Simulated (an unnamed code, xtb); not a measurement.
**Ranking isomers of C2H3GaZn**

6 gas-phase structures of C2H3GaZn, found in a search over its isomers (lower ones may exist). Each was relaxed with GFN2-xTB; where two conformers were screened, the lower at r2SCAN-D4/def2-SVP is listed:

A. a singlet given by its coordinates
B. `C#[C][GaH][ZnH]`, a singlet
C. a singlet given by its coordinates
D. `C=[C]([ZnH])[Ga]`, a singlet
E. `[ZnH][C]#[C][GaH2]`, a singlet
F. `[ZnH]/[CH]=[CH]/[Ga]`, a singlet

C (Å):

```yaml
atoms:
  - { symbol: C, position_ang: [-0.9754, 2.7694, 0.0395] }
  - { symbol: C, position_ang: [-0.1859, 2.7019, -1.0389] }
  - { symbol: Ga, position_ang: [-2.1155, 4.5531, 0.2798] }
  - { symbol: Zn, position_ang: [-3.6917, 2.3884, -0.3417] }
  - { symbol: H, position_ang: [-0.9987, 1.8414, 0.6373] }
  - { symbol: H, position_ang: [0.3870, 1.8330, -1.3499] }
  - { symbol: H, position_ang: [-0.0561, 3.5758, -1.6800] }
```

Close contacts (Å): C1–C2 1.34, C1–Ga3 2.13, Ga3–Zn4 2.75, C1–H5 1.10, C2–H6 1.09, C2–H7 1.09.

A (Å):

```xyz
7

C    -1.5107    2.7913   -1.1111
C    -0.3977    3.4627   -1.4543
Ga    0.6606    3.5150    0.3252
Zn   -1.7156    2.1322    0.7931
H    -2.0911    1.5034    2.1896
H    -2.2901    2.5959   -1.8483
H    -0.3138    3.8009   -2.4953
```

Close contacts (Å): C1–C2 1.34, C1–Zn4 2.03, C2–Ga3 2.07, Ga3–Zn4 2.79, C1–H6 1.09, C2–H7 1.10, Zn4–H5 1.58.

Which do you expect lowest at r2SCAN-D4/def2-SVP, and how would the others follow?

Calculated order at r2SCAN-D4/def2-SVP: C (0.0), A (4.9), F (11.4), D (12.7), E (14.3), B (19.9) kcal/mol.

Energies above the lowest of each column, in kcal/mol; the last columns are at PBE0-D3(BJ)/pcseg-1 geometries and were run for some of them only (a dash: not run or not comparable):

```json
{"structure": "C", "GFN2-xTB": "0.0", "HF/STO-3G": "0.0", "r2SCAN-D4/def2-SVP": "0.0", "PBE0-D3(BJ)/pcseg-1": "0.0", "CCSD(T)/def2-SVP + ΔMP2/def2-TZVPP": "0.0"}
{"structure": "A", "GFN2-xTB": "19.5", "HF/STO-3G": "10.7", "r2SCAN-D4/def2-SVP": "4.9", "PBE0-D3(BJ)/pcseg-1": "10.7", "CCSD(T)/def2-SVP + ΔMP2/def2-TZVPP": "12.1"}
{"structure": "F", "GFN2-xTB": "16.0", "HF/STO-3G": "22.5", "r2SCAN-D4/def2-SVP": "11.4", "PBE0-D3(BJ)/pcseg-1": "13.9", "CCSD(T)/def2-SVP + ΔMP2/def2-TZVPP": "–"}
{"structure": "D", "GFN2-xTB": "16.8", "HF/STO-3G": "36.5", "r2SCAN-D4/def2-SVP": "12.7", "PBE0-D3(BJ)/pcseg-1": "12.5", "CCSD(T)/def2-SVP + ΔMP2/def2-TZVPP": "12.6"}
{"structure": "E", "GFN2-xTB": "35.7", "HF/STO-3G": "24.8", "r2SCAN-D4/def2-SVP": "14.3", "PBE0-D3(BJ)/pcseg-1": "–", "CCSD(T)/def2-SVP + ΔMP2/def2-TZVPP": "–"}
{"structure": "B", "GFN2-xTB": "33.4", "HF/STO-3G": "1.1", "r2SCAN-D4/def2-SVP": "19.9", "PBE0-D3(BJ)/pcseg-1": "–", "CCSD(T)/def2-SVP + ΔMP2/def2-TZVPP": "–"}
```

Every level run on C puts it lowest or level with the lowest. Some further structures that were screened fall inside this span and aren't listed. Frequencies (PBE0-D3(BJ)/pcseg-1) were run for A, C, D alone. ΔMP2 is the change of the MP2 energy from the smaller to the larger basis.

Over these structures GFN2-xTB departs from r2SCAN-D4/def2-SVP by 6.8 kcal/mol on average once a common shift is removed. The r2SCAN-D4/def2-SVP energy: about 3.6 s on a shared host (unnamed code, xtb 6.7.1).

Hardware used for the timed runs behind this: 2 threads of Intel Xeon at 2.5 GHz (Skylake/Cascade Lake). The machines were shared, and the unnamed code was a development build.
